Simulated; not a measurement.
Values are calculated unless marked as measured or tabulated.
Ionisation ladder of technetium, from Tc to Tc4+. Each ion is in the ground configuration listed by NIST, and IE = E(next ion) - E(this ion). Code: a radial shooting solver on a logarithmic mesh with Libxc functionals. Model: scalar-relativistic Kohn-Sham, SCAN, spin-unpolarised, spherical densities, finite nucleus; meta-GGA in the generalised Kohn-Sham scheme; Fermi nuclear charge, rms radius 4.4112 fm.

species  configuration  E (hartree)  IE, Delta-SCF (eV)  -e(HOMO) (eV)  HOMO  <r> HOMO (bohr)  IE, NIST (eV)       kind  error (eV)
Tc        [Kr] 4d5 5s2  -4286.45573               8.339          5.231    5s             3.26          7.119       exp.      +1.220
Tc+       [Kr] 4d5 5s1  -4286.14927              14.550         11.367    5s             3.03         15.260  semi-emp.      -0.710
Tc2+          [Kr] 4d5  -4285.61458              28.554         22.403    4d             1.61         29.550  semi-emp.      -0.996
Tc3+          [Kr] 4d4  -4284.56522              41.845         34.992    4d             1.51             41     theory      +0.845
Tc4+          [Kr] 4d3  -4283.02746              56.242         48.860    4d             1.43             57     theory      -0.758

Reference values: NIST Atomic Spectra Database (exp. = measured, semi-emp. = semi-empirical, theory = theoretical value adopted there). The ionisation energy per charge of the ion left behind rises most, in proportion, at Tc2+ ([Kr] 4d5), from 7.275 to 9.518 eV. Against the entries that are not theoretical the mean signed error is +3.0 % and the largest +17.1 %. Spin polarisation and multiplet splitting are left out, so open shells lie too high by an amount that depends on their filling.

Beside tabulated values, note that spin-unpolarised runs miss the spin-polarisation part of the exchange energy of open shells.

Timing: 6 timed runs behind this needed 0.08 to 3.3 s of wall time each (median 0.09 s), on one thread (processor not recorded).
